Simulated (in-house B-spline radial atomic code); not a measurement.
A calculation on Ge VIII (Ge7+): its settings, and results tabulated from the run. Computed with a radial B-spline atomic code at the basis-set limit: scalar-relativistic (X2C) LDA PW92, spin-polarised, spherical fractional occupations, Fermi nucleus of rms radius 4.0742 fm.

Command:
```bash
python run_scf.py task.json out
```
Settings (nuclear radius in fm, mass in u):
```
Z                32
configuration    [Ar] 3d7
hamiltonian      x2c
method           lda,pw
spin_polarised   True
nucleus          fermi
rms_radius       4.0742
atomic_mass      73.92118
speed_of_light   137.035999084
```

Output (hartree, bohr):
```
 radial grid: 64 intervals, B-splines of order 8, outer radius 8.961 bohr

 iter        energy (Eh)    residual
    1       -2052.749064    1.23e+00
    2       -2069.014406    8.96e-01
    3       -2077.924930    2.18e-01
    4       -2078.557410    4.60e-02
    5       -2078.571796    2.89e-02
    6       -2078.582910    1.41e-03
    7       -2078.582919    5.72e-05
    8       -2078.582919    3.21e-06
    9       -2078.582919    3.88e-08

 total energy                     -2078.58292
 kinetic                            2122.1109
 electron-nucleus                  -4888.4894
 Hartree                             760.1423
 exchange-correlation                -72.3467

 orbital      occ     eigenvalue          <r>       <r^2>       <1/r>       r_max
 1s up      1.000      -407.0122    0.0466873  0.00294529     32.9747     0.03033
 1s down    1.000      -407.0103    0.0466866  0.00294518      32.975     0.03033
 2s up      1.000       -55.7635     0.210146   0.0521429     7.19754      0.1764
 2s down    1.000       -55.6509     0.209923   0.0520296     7.20635      0.1763
 2p up      3.000       -49.4616     0.183819   0.0414116     6.97014      0.1411
 2p down    3.000       -49.3750     0.183568   0.0412914     6.97792       0.141
 3s up      1.000       -11.2625     0.605966    0.421469     2.37704       0.536
 3s down    1.000       -11.0918     0.608011    0.424443     2.36671      0.5368
 3p up      3.000        -9.3094     0.617235    0.444406     2.23168      0.5329
 3p down    3.000        -9.1409     0.620133    0.448806     2.21982       0.534
 3d up      5.000        -6.0953     0.626915    0.476746     1.98978      0.4756
 3d down    2.000        -5.9212     0.633739    0.488337     1.97385      0.4783
```


One-electron X2C: radii and densities carry no picture-change correction, so inner-shell <1/r> comes out high (for 1s by about 2 % at Z = 33, 5 % at 54, 10 % at 75, 30 % at 118) and <r> low.

Timing: the run behind this took 0.14 s on one thread (processor not recorded).
